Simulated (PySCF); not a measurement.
BFHO, SMILES B(F)=[OH+], charge +1. Heavy atoms are numbered as in [OH+:1]=[B:2][F:3]. Hydrogens are named by the atom that carries them.

Geometry optimised at B3LYP-D3(BJ)/def2-TZVP. A frequency run showed that this geometry is not a minimum. The isomer is the one that the SMILES or the coordinates give; other isomers of the formula were not compared.

Computed with PBE/def2-TZVPD (PySCF).

Mulliken values depend strongly on the basis, most of all with diffuse functions as here. ESP charges are fitted to the potential on shells at 1.4 to 2.0 van der Waals radii. Atomic charges (e), one atom of each kind:

```csv
atom,IAO,meta-Löwdin,ESP fit,Mulliken
O1 (OH),-0.36,-0.30,-0.57,0.21
B2,0.99,0.91,1.01,0.37
F3,-0.12,-0.08,-0.05,-0.04
H on O1,0.50,0.47,0.62,0.45
```
